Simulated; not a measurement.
The chromium ion Cr3+, configuration [Ne] 3s2 3p5 3d3 4f1 (not the ground configuration).

All-electron calculation, scalar-relativistic Kohn-Sham, r2SCAN, spin-polarised, spherical densities, finite nucleus; open shells are filled with parallel spins first; meta-GGA in the generalised Kohn-Sham scheme; Fermi nuclear charge, rms radius 3.6452 fm. Program: a radial shooting solver on a logarithmic mesh with Libxc functionals.

Energy parts (eV):
| part | energy |
|---|---|
| total | -28463.162 |
| kinetic | 28756.265 |
| electron-nucleus | -66827.205 |
| Hartree | 10893.181 |
| exchange-correlation | -1285.403 |

Orbitals (lengths in bohr, moments of r in powers of bohr; r(max) is where P^2 peaks; r(90%) holds 90 % of the orbital's charge):
| orbital | occ. | eigenvalue (eV) | r(max) | <r> | r(90%) | <1/r> |
|---|---|---|---|---|---|---|
| 1s up | 1 | -5961.850 | 0.04161 | 0.06356 | 0.114 | 23.88 |
| 1s down | 1 | -5961.220 | 0.04161 | 0.06356 | 0.113 | 23.88 |
| 2s up | 1 | -733.6988 | 0.2431 | 0.2925 | 0.454 | 5.068 |
| 2s down | 1 | -731.4123 | 0.2430 | 0.2919 | 0.452 | 5.077 |
| 2p up | 3 | -624.6504 | 0.1977 | 0.2597 | 0.426 | 4.954 |
| 2p down | 3 | -622.4648 | 0.1976 | 0.2591 | 0.425 | 4.962 |
| 3s up | 1 | -132.0376 | 0.7660 | 0.8716 | 1.29 | 1.617 |
| 3s down | 1 | -124.7264 | 0.7692 | 0.8798 | 1.31 | 1.599 |
| 3p up | 3 | -101.4176 | 0.7813 | 0.9116 | 1.38 | 1.498 |
| 3p down | 2 | -94.2014 | 0.7861 | 0.9224 | 1.40 | 1.479 |
| 3d up | 3 | -53.8926 | 0.7639 | 1.007 | 1.64 | 1.247 |
| 3d down | 0 | -46.8369 | 0.7726 | 1.029 | 1.68 | 1.229 |
| 4s up | 0 | -34.6006 | 2.076 | 2.287 | 3.31 | 0.5859 |
| 4p up | 0 | -27.5484 | 2.337 | 2.590 | 3.76 | 0.5104 |
| 4f up | 1 | -11.6568 | 3.843 | 4.298 | 6.29 | 0.2664 |

The highest occupied level is 4f up at -11.657 eV. The configuration is held as typed, so some empty levels lie below it. The spin density at the nucleus is -0.315 e/bohr^3 (1s -0.716, 2s -1.530, 3s 1.930). Spin moment in Bohr magnetons: 5. The density falls to 0.001 e/bohr^3 at r = 4.48 bohr.

Cost: the calculation behind this took 0.18 s of wall time on one thread (processor not recorded).
